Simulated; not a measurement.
## Molecular dynamics of C₂H₈BNO

The input (input.yaml):

```yaml
crystal:
  periodic: [false, false, false]
  atoms:
    - { symbol: B, position_ang: [-0.9084, -0.272, 0.4085] }
    - { symbol: O, position_ang: [0.3897, 0.6645, 1.1081] }
    - { symbol: C, position_ang: [0.407, 2.061, 1.0688] }
    - { symbol: "N", position_ang: [-0.0821, -0.8998, -0.4241] }
    - { symbol: C, position_ang: [0.0009, -1.9479, -1.3874] }
    - { symbol: H, position_ang: [0.8173, -0.1043, 0.1737] }
    - { symbol: H, position_ang: [-1.9842, -0.1336, 0.8006] }
    - { symbol: H, position_ang: [1.3895, 2.408, 1.403] }
    - { symbol: H, position_ang: [-0.3544, 2.4632, 1.7418] }
    - { symbol: H, position_ang: [0.2185, 2.4443, 0.0595] }
    - { symbol: H, position_ang: [0.8239, -2.6211, -1.1296] }
    - { symbol: H, position_ang: [-0.9228, -2.5331, -1.444] }
    - { symbol: H, position_ang: [0.2051, -1.5294, -2.3788] }
magnetization:
  spin_polarized: true
basis:
  gaussian: { orbitals: "6-31G" }
hamiltonian:
  xc: { name: BHLYP }
  dispersion: d4
md:
  timestep: 0.5
  n_steps: 150
  ensemble: nve
  temperature: 600.0
  initial_velocities: maxwell_boltzmann
  seed: 379722
```

Launched with:

```bash
$ dft run input.yaml --threads 1 --pin off --max-ram 2048MiB --backend cpu --events-out ev --progress --plain --runs-dir out
```

It starts from a rough guess of a transition structure, not a stationary point.

Output, in part (step lines, the closing report, with atoms numbered from 0):

```
md step     0: t =     0.00 fs  T =   600.0 K  F+E_penalty+E_count = -6411.09177558 eV  E_kin = 0.853116 eV  conserved = -6410.23865959 eV  (28 SCF iters)
[... lines left out ...]
Total energy: -6412.15019306 eV, -235.6421732835 hartree
Atom 0 at    -0.223151    -0.550848     0.598568 Å, force     1.281726     3.985116     1.853759 eV/Å
Atom 1 at    -0.456664     0.766369     1.093705 Å, force     1.172390     0.434850    -0.106411 eV/Å
Atom 2 at     0.578975     1.927644     0.957033 Å, force    -2.038902    -2.512266    -0.075991 eV/Å
Atom 3 at     0.447091    -0.686018    -0.607590 Å, force    -1.972557    -6.748914     3.488536 eV/Å
Atom 4 at    -0.320090    -1.814386    -1.183427 Å, force    -0.564194     1.029153    -3.276966 eV/Å
Atom 5 at     0.629717     0.013089    -1.148783 Å, force     1.608589     4.933480    -4.066182 eV/Å
Atom 6 at    -0.512266    -1.472197     1.238078 Å, force    -0.615379    -0.299236     0.334774 eV/Å
Atom 7 at     1.412034     1.496679     1.448822 Å, force     1.111752     0.221853     0.164716 eV/Å
Atom 8 at     0.134896     2.690879     1.548726 Å, force    -0.150267     0.623642     0.127616 eV/Å
Atom 9 at     0.788700     2.243651    -0.066504 Å, force    -0.241994    -0.274378     0.246851 eV/Å
Atom 10 at     0.001884    -2.819485    -1.038909 Å, force     0.719798    -0.349207     0.552110 eV/Å
Atom 11 at    -1.321292    -1.683886    -0.824920 Å, force    -0.700981    -0.875226    -0.114743 eV/Å
Atom 12 at    -0.433942    -1.673735    -2.289114 Å, force     0.390020    -0.168867     0.871931 eV/Å
Dipole moment:     0.188078     0.179512    -0.399186 e Å
```

The steps, from the saved trajectory:

```tsv
time (fs)	T (K)	potential energy less start (eV)	conserved less start (meV/atom)
0	600	0.000	0.00
2.5	502	0.142	0.18
5	499	0.146	0.23
7.5	893	-0.416	0.07
10	1364	-1.086	0.03
12.5	1354	-1.074	-0.14
15	924	-0.457	0.25
17.5	1170	-0.812	-0.18
20	1587	-1.409	-0.48
22.5	1295	-0.986	0.14
25	1159	-0.794	0.12
27.5	1399	-1.140	-0.31
30	1797	-1.708	-0.54
32.5	1752	-1.638	-0.02
35	1567	-1.373	0.11
37.5	1386	-1.116	0.13
40	1479	-1.257	-0.52
42.5	1181	-0.822	0.28
45	1474	-1.248	-0.38
47.5	1087	-0.680	0.90
50	1568	-1.382	-0.37
52.5	1363	-1.081	0.25
55	1689	-1.556	-0.65
57.5	1392	-1.127	-0.09
60	1063	-0.656	0.24
62.5	1156	-0.790	0.02
65	1418	-1.172	-0.62
67.5	1368	-1.099	-0.55
70	1291	-0.982	0.08
72.5	1423	-1.170	0.02
75	1344	-1.058	0.01
```

The run went to its last step. The conserved energy stayed within 0.91 meV per atom of its start (net change 0.0098 meV per atom), so the integration is sound. The kinetic energy rose, since the run started high on the potential surface and went downhill. A run of 0.075 ps of so small a system gives no equilibrium averages. The orbitals were unrestricted but ended closed-shell. Limits of this set-up: no polarisation functions.

The planned step would form O2–H6 and break B1–O2, N4–H6. These pairs go: O2–H6 1.28 → 2.60 Å, B1–O2 1.75 → 1.43 Å, N4–H6 1.34 → 0.90 Å. In the last frame they stand as before the step (other bonds may differ from the relaxed reactants and products). It ends as one piece, C2H8BNO. Pairs count as bonded within 1.25 times the sum of covalent radii (0.12 Å more for H–H).

Last frame:

```xyz
13
Properties=species:S:1:pos:R:3
B -0.223 -0.551 0.599
O -0.457 0.766 1.094
C 0.579 1.928 0.957
N 0.447 -0.686 -0.608
C -0.320 -1.814 -1.183
H 0.630 0.013 -1.149
H -0.512 -1.472 1.238
H 1.412 1.497 1.449
H 0.135 2.691 1.549
H 0.789 2.244 -0.067
H 0.002 -2.820 -1.039
H -1.321 -1.684 -0.825
H -0.434 -1.674 -2.289
```

Run time: 13 min on 1 thread of Arm Neoverse V1, on a shared host, peak memory 0.18 GiB.
